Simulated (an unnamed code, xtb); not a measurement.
**Two isomers of C5H5F2+**

Structure a is `C[c+]1cc1C(F)F`, a singlet and structure b is `FCC[c+]1cc1F`, a singlet. Both are isolated ions in the gas phase, relaxed with PBE0-D3(BJ)/def2-SVP; the shapes shown needn't be the lowest conformers.

a (Å):

```json
{"atom": "C", "x (Å)": "0.5847", "y (Å)": "-0.6005", "z (Å)": "-0.5150"}
{"atom": "C", "x (Å)": "-0.2801", "y (Å)": "0.5070", "z (Å)": "-0.8859"}
{"atom": "C", "x (Å)": "-0.8634", "y (Å)": "1.3034", "z (Å)": "-1.8434"}
{"atom": "C", "x (Å)": "-1.1667", "y (Å)": "1.4992", "z (Å)": "-0.5347"}
{"atom": "C", "x (Å)": "-1.9017", "y (Å)": "2.2756", "z (Å)": "0.5255"}
{"atom": "F", "x (Å)": "-3.0761", "y (Å)": "2.6605", "z (Å)": "0.0361"}
{"atom": "F", "x (Å)": "-2.0716", "y (Å)": "1.4900", "z (Å)": "1.5861"}
{"atom": "H", "x (Å)": "0.9808", "y (Å)": "-0.4754", "z (Å)": "0.5017"}
{"atom": "H", "x (Å)": "-0.0464", "y (Å)": "-1.5100", "z (Å)": "-0.5139"}
{"atom": "H", "x (Å)": "1.3839", "y (Å)": "-0.7515", "z (Å)": "-1.2527"}
{"atom": "H", "x (Å)": "-1.0007", "y (Å)": "1.5840", "z (Å)": "-2.8909"}
{"atom": "H", "x (Å)": "-1.2936", "y (Å)": "3.1606", "z (Å)": "0.8009"}
```

b (Å):

| atom | x (Å) | y (Å) | z (Å) |
| --- | --- | --- | --- |
| C | -0.2838 | -0.5362 | -1.1379 |
| C | 0.2091 | 0.6997 | -0.3924 |
| C | -0.8924 | 1.5791 | -0.0109 |
| C | -1.3905 | 2.6366 | 0.7364 |
| C | -2.1785 | 2.0227 | -0.1795 |
| F | -1.1959 | -0.1261 | -2.0688 |
| F | -3.2908 | 1.9334 | -0.7567 |
| H | 0.5607 | -1.0372 | -1.6340 |
| H | -0.7658 | -1.2492 | -0.4495 |
| H | 0.8425 | 1.3205 | -1.0581 |
| H | 0.8331 | 0.4640 | 0.4844 |
| H | -1.2107 | 3.3934 | 1.5051 |

Runs give these differences E(b) − E(a): GFN2-xTB +7.1 kcal/mol; HF/STO-3G +4.0 kcal/mol (at GFN2-xTB geometries); r2SCAN-D4/def2-SVP +10.8 kcal/mol (at GFN2-xTB geometries).

Problem. Estimate E(b) − E(a) at the level CCSD(T)/def2-SVP + ΔMP2/def2-TZVPP.

Solution. Calculated at CCSD(T)/def2-SVP + ΔMP2/def2-TZVPP: E(b) − E(a) = +11.0 kcal/mol, so structure a lies lower.

How the difference moves with the method:

| level | geometry | E(b) − E(a) (kcal/mol) | departure from the last row (kcal/mol) | job, with rough time for the two |
| --- | --- | --- | --- | --- |
| GFN2-xTB | GFN2-xTB | +7.1 | −3.9 | optimisation |
| HF/STO-3G | GFN2-xTB | +4.0 | −7.0 | single point, 0.52 s |
| r2SCAN-D4/def2-SVP | GFN2-xTB | +10.8 | −0.3 | single point, 3.6 s |
| PBE0-D3(BJ)/def2-SVP | PBE0-D3(BJ)/def2-SVP | +10.8 | −0.3 | optimisation, 1.9 min |
| HF/def2-SVP | PBE0-D3(BJ)/def2-SVP | +15.4 | +4.3 | part of the CCSD(T) run |
| MP2/def2-SVP | PBE0-D3(BJ)/def2-SVP | +11.5 | +0.5 | part of the CCSD(T) run |
| CCSD(T)/def2-SVP | PBE0-D3(BJ)/def2-SVP | +11.3 | +0.2 | single point |
| CCSD(T)/def2-SVP + ΔMP2/def2-TZVPP | PBE0-D3(BJ)/def2-SVP | +11.0 |  | single point, 67 s |

As drawn, both hold the same kinds of bond in the same numbers. Structure a has 1 methyl group, b 0.

None of the levels shown reverses the order. The largest departure from CCSD(T)/def2-SVP + ΔMP2/def2-TZVPP is that of HF/STO-3G, 7.0 kcal/mol. The last row adds to CCSD(T) the change of the MP2 difference between the two basis sets, here −0.2 kcal/mol.

With thermal terms from frequencies at re-optimised GFN2-xTB minima (ideal gas, soft modes damped towards free rotors, one conformer each, 298.15 K, 1 atm): the zero-point term adds +1.2 kcal/mol; ΔH is +11.9 and ΔG +12.6 kcal/mol.

The correlated steps freeze 7 core orbitals. Run with the unnamed code, xtb 6.7.1; the last row on 2 threads of Intel(R) Xeon(R) Processor @ 2.70GHz on a shared host.
